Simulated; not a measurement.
Reactions of C3H8OSi, SMILES `C=CO[SiH2]C`.

Gas-phase electronic energies from the program, PBE0-D4/def2-TZVP geometries. CBS: MP2 limit from def2 TZ/QZ plus the TZ coupled-cluster correction, frozen cores. This one scheme is used for every species. Functionals use def2-TZVPP. Each species was taken in one conformer, which may not be the lowest.

```json
{"reaction": "`C=CO[SiH2]C` + `CC(C)OB(N)F` → `C[SiH2]OB(N)F` + `C=COC(C)C`", "CCSD(T)/CBS(def2) (kcal/mol)": "-4.9"}
{"reaction": "`C=CO[SiH2]C` + `CN([SiH3])[SiH3]` → `C=CO[SiH2][SiH3]` + `CN(C)[SiH3]`", "CCSD(T)/CBS(def2) (kcal/mol)": "33.4"}
{"reaction": "`C=CO[SiH2]C` + `N[SiH](O)F` → `C=C[Si](N)(O)F` + `C[SiH2]O`", "CCSD(T)/CBS(def2) (kcal/mol)": "?"}
{"reaction": "`C=CO[SiH2]C` + `OCOB[SiH3]` → `C[SiH2]OB[SiH3]` + `C=COCO`", "CCSD(T)/CBS(def2) (kcal/mol)": "-0.9"}
```

Question: Fill in the missing values. (Best estimate.)

Answer: The calculation gave: `C=CO[SiH2]C` + `N[SiH](O)F` → `C=C[Si](N)(O)F` + `C[SiH2]O`: -16.3 kcal/mol.

Largest T1 diagnostic: 0.014, for `OCOB[SiH3]`.

Wall times of runs on species here: PBE0-D4/def2-TZVP vibrational analysis (10 runs), 80 s to 3.8 min each. They ran on 2 to 4 threads of various AMD EPYC, Arm Neoverse and Intel Xeon processors (where recorded), plus one NVIDIA H100 GPU for 2 of the runs. Some shared hosts and GPUs; development build.
